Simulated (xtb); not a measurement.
C$_{4}$H$_{16}$CuN$_{4}$, charge +2, doublet, from a rough starting geometry (GFN-xTB shapes and energies of metal compounds can be far from the true ones); GFN2-xTB (xtb).

xtb was given this input:
```
$ xtb mol.xyz --gfn 2 --chrg 2 --uhf 1 --opt vtight --json

# file mol.xyz
25

Cu    -0.01437736    -0.01918947    -0.05514971
C      0.51943336     2.79629539     0.33182523
C      1.73796216     2.28700853    -0.35577244
N      1.93327888     0.84093324    -0.03067340
N     -0.69403049     1.97249602    -0.09890706
H      0.35515362     3.85135851     0.04532308
H      0.63661594     2.76649441     1.39828307
H      2.65639105     2.85569522    -0.10451397
H      1.62895618     2.34840366    -1.44325641
H      2.17011534     0.79672315     1.02375376
H      2.68381557     0.45239887    -0.54681478
H     -0.81759584     2.18432523    -1.05850188
H     -1.44421645     2.18324067     0.48236325
C     -1.76204280    -2.32465527    -0.29162107
C     -0.56569263    -2.79390511     0.33481517
N      0.57570965    -1.96075545    -0.04484146
N     -1.83511376    -0.84741992     0.05257695
H     -2.64680165    -2.90343413    -0.06843390
H     -1.64887953    -2.30862380    -1.41781821
H     -0.33883146    -3.88541286     0.03357498
H     -0.68378182    -2.82079835     1.48180357
H      0.86667274    -2.18374827    -1.03454492
H      1.38242391    -2.18054443     0.56762643
H     -2.16630287    -0.83246378     0.98661226
H     -2.58133893    -0.41875861    -0.52397812
```

Problem. Predict the main parts of the log of this xtb run.

Solution. 
```
   ID    Z sym.   atoms
    1   29 Cu     1
    2    6 C      2, 3, 14, 15
    3    7 N      4, 5, 16, 17
    4    1 H      6-13, 18-25

           -------------------------------------------------
          |                Calculation Setup                |
           -------------------------------------------------

           -------------------------------------------------
          |                 G F N 2 - x T B                 |
           -------------------------------------------------

          ...................................................
          :                      SETUP                      :
          :.................................................:
          :  # basis functions                  58          :
          :  # atomic orbitals                  57          :
          :  # shells                           35          :
          :  # electrons                        61          :
          :  max. iterations                   250          :
          :  Hamiltonian                  GFN2-xTB          :
          :  restarted?                      false          :
          :  GBSA solvation                  false          :
          :  PC potential                    false          :
          :  electronic temp.          300.0000000     K    :
          :  accuracy                    1.0000000          :
          :  -> integral cutoff          0.2500000E+02      :
          :  -> integral neglect         0.1000000E-07      :
          :  -> SCF convergence          0.1000000E-05 Eh   :
          :  -> wf. convergence          0.1000000E-03 e    :
          :  Broyden damping             0.4000000          :
          :  net charge                          2          :
          :  unpaired electrons                  1          :
          ...................................................

 iter      E             dE          RMSdq      gap      omega  full diag
   1    -31.6107837 -0.316108E+02  0.412E+00    7.56       0.0  T
   2    -31.7068393 -0.960555E-01  0.222E+00    7.85       1.0  T
   3    -31.7099736 -0.313437E-02  0.118E+00    7.83       1.0  T
   4    -31.7106501 -0.676424E-03  0.276E-01    7.81       1.0  T
   5    -31.7107381 -0.880223E-04  0.143E-01    7.78       1.0  T
   6    -31.7107588 -0.206771E-04  0.654E-02    7.78       1.0  T
   7    -31.7107640 -0.525217E-05  0.223E-02    7.78       1.0  T
   8    -31.7107642 -0.242880E-06  0.845E-03    7.78       2.4  T
   9    -31.7107645 -0.229007E-06  0.455E-03    7.78       4.4  T
  10    -31.7107645 -0.308357E-07  0.285E-03    7.78       7.0  T
  11    -31.7107645 -0.198066E-07  0.200E-03    7.78      10.0  T
  12    -31.7107645 -0.650503E-08  0.133E-03    7.78      15.0  T
  13    -31.7107645 -0.260687E-08  0.700E-04    7.78      28.6  T
  14    -31.7107645 -0.828692E-09  0.211E-04    7.78      94.7  T

   *** convergence criteria satisfied after 14 iterations ***

         :::::::::::::::::::::::::::::::::::::::::::::::::::::
         ::                     SUMMARY                     ::
         :::::::::::::::::::::::::::::::::::::::::::::::::::::
         :: total energy             -31.371113547878 Eh    ::
         :: gradient norm              0.181581834416 Eh/a0 ::
         :: HOMO-LUMO gap              7.777558058556 eV    ::
         ::.................................................::
         :: SCC energy               -31.710607255887 Eh    ::
         :: -> isotropic ES            0.317545389203 Eh    ::
         :: -> anisotropic ES         -0.025474958358 Eh    ::
         :: -> anisotropic XC          0.019058574114 Eh    ::
         :: -> dispersion             -0.015690261287 Eh    ::
         :: repulsion energy           0.339493708009 Eh    ::
         :: add. restraining           0.000000000000 Eh    ::
         :: total charge               2.000000000000 e     ::
         :::::::::::::::::::::::::::::::::::::::::::::::::::::

[...]
 * total energy  :   -31.3968333 Eh     change       -0.8209243E-06 Eh
 * total energy  :   -31.3968342 Eh     change       -0.8188981E-06 Eh
 * total energy  :   -31.3968350 Eh     change       -0.8083474E-06 Eh
 * total energy  :   -31.3968356 Eh     change       -0.6092300E-06 Eh
 * total energy  :   -31.3968358 Eh     change       -0.2497373E-06 Eh
 * total energy  :   -31.3968360 Eh     change       -0.1645883E-06 Eh
 * total energy  :   -31.3968362 Eh     change       -0.1574574E-06 Eh
 * total energy  :   -31.3968363 Eh     change       -0.1809592E-06 Eh
 * total energy  :   -31.3968365 Eh     change       -0.1928340E-06 Eh
 * total energy  :   -31.3968367 Eh     change       -0.1845622E-06 Eh
 * total energy  :   -31.3968368 Eh     change       -0.1326235E-06 Eh
 * total energy  :   -31.3968369 Eh     change       -0.7399766E-07 Eh
   *** GEOMETRY OPTIMIZATION CONVERGED AFTER 21 ITERATIONS ***
         :: total energy             -31.396836922842 Eh    ::
[...]
    13   1 H        0.860     0.226     0.985     1.554
    14   6 C        3.741    -0.025    21.099     6.554
    15   6 C        3.741    -0.025    21.099     6.554
    16   7 N        3.330    -0.232    26.074     7.584
    17   7 N        3.330    -0.232    26.073     7.584
    18   1 H        0.924     0.119     1.624     1.993
    19   1 H        0.924     0.103     1.759     2.074
    20   1 H        0.924     0.119     1.624     1.993
    21   1 H        0.924     0.103     1.759     2.074
    22   1 H        0.860     0.225     0.987     1.557
    23   1 H        0.860     0.226     0.985     1.554
    24   1 H        0.860     0.225     0.987     1.557
    25   1 H        0.860     0.226     0.985     1.554

 Mol. C6AA /au·bohr⁶  :       4686.802490
 Mol. C8AA /au·bohr⁸  :     131063.663886
 Mol. α(0) /au        :        112.575757

Wiberg/Mayer (AO) data.
largest (>0.10) Wiberg bond orders for each atom

 ---------------------------------------------------------------------------
     #   Z sym  total        # sym  WBO       # sym  WBO       # sym  WBO
 ---------------------------------------------------------------------------
     1  29 Cu   2.161 --     5 N    0.497    16 N    0.496    17 N    0.496
                             4 N    0.496
     2   6 C    3.947 --     3 C    1.015     5 N    0.986     7 H    0.962
                             6 H    0.946
     3   6 C    3.947 --     2 C    1.015     4 N    0.986     9 H    0.962
                             8 H    0.946
     4   7 N    3.472 --     3 C    0.986    11 H    0.932    10 H    0.927
                             1 Cu   0.496
     5   7 N    3.472 --     2 C    0.986    13 H    0.932    12 H    0.927
                             1 Cu   0.497
     6   1 H    0.982 --     2 C    0.946
     7   1 H    0.989 --     2 C    0.962
     8   1 H    0.982 --     3 C    0.946
     9   1 H    0.989 --     3 C    0.962
    10   1 H    0.949 --     4 N    0.927
    11   1 H    0.949 --     4 N    0.932
    12   1 H    0.949 --     5 N    0.927
    13   1 H    0.949 --     5 N    0.932
    14   6 C    3.947 --    15 C    1.015    17 N    0.986    19 H    0.962
                            18 H    0.946
    15   6 C    3.947 --    14 C    1.015    16 N    0.986    21 H    0.962
                            20 H    0.946
    16   7 N    3.472 --    15 C    0.986    23 H    0.932    22 H    0.927
                             1 Cu   0.496
    17   7 N    3.472 --    14 C    0.986    25 H    0.932    24 H    0.927
                             1 Cu   0.496
    18   1 H    0.982 --    14 C    0.946
    19   1 H    0.989 --    14 C    0.962
    20   1 H    0.982 --    15 C    0.946
    21   1 H    0.989 --    15 C    0.962
    22   1 H    0.949 --    16 N    0.927
    23   1 H    0.949 --    16 N    0.932
    24   1 H    0.949 --    17 N    0.927
    25   1 H    0.949 --    17 N    0.932
 ---------------------------------------------------------------------------

Topologies differ in total number of bonds
Writing topology from bond orders to xtbtopo.mol

molecular dipole:
                 x           y           z       tot (Debye)
 q only:       -0.008      -0.022      -0.052
   full:       -0.008      -0.022      -0.053       0.146
molecular quadrupole (traceless):
                xx          xy          yy          xz          yz          zz
 q only:        2.898       9.502      19.980      -0.019      -0.247     -22.878
  q+dip:        5.001       7.002      17.587      -0.003      -0.239     -22.588
   full:        4.869       7.133      17.694      -0.004      -0.238     -22.563

optimized geometry written to: xtbopt.xyz

           -------------------------------------------------
          | TOTAL ENERGY              -31.396836922842 Eh   |
          | GRADIENT NORM               0.000028088715 Eh/α |
          | HOMO-LUMO GAP               8.203973711746 eV   |
           -------------------------------------------------
```
